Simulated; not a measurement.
The gradient vanishes at this geometry of C2H8Al2.

```xyz
12

C      0.8204    -0.6224    -0.6096
Al    -0.4972     0.4110     0.4008
C     -2.4280     0.1660     0.2507
Al     2.6187    -0.0747    -0.1735
H      0.5834    -0.4781    -1.6720
H      0.6350    -1.6792    -0.3762
H      0.0470     1.5256     1.4121
H     -2.8594    -0.0901     1.2246
H     -2.7126    -0.6130    -0.4600
H     -2.9105     1.0996    -0.0590
H      3.3916    -0.7564     1.0388
H      3.3114     1.1116    -0.9765
```
Charge 0, spin multiplicity 1.

Q: Minimum or saddle, according to PBE0/def2-TZVP, restricted?

A: First-order saddle, 42i cm⁻¹. Harmonic wavenumbers (cm⁻¹): 42i, 34, 66, 151, 184, 324 (the lowest ones). The lowest imaginary mode moves mainly H7, H9, H5, H6, H10. Stepping along it and relaxing lowers the energy by 1.33 kcal/mol: the bonds are kept (that point against this one: another conformation, Al–C–Al–C torsions 90° against 180°), and the point group is then C1 (minimum).
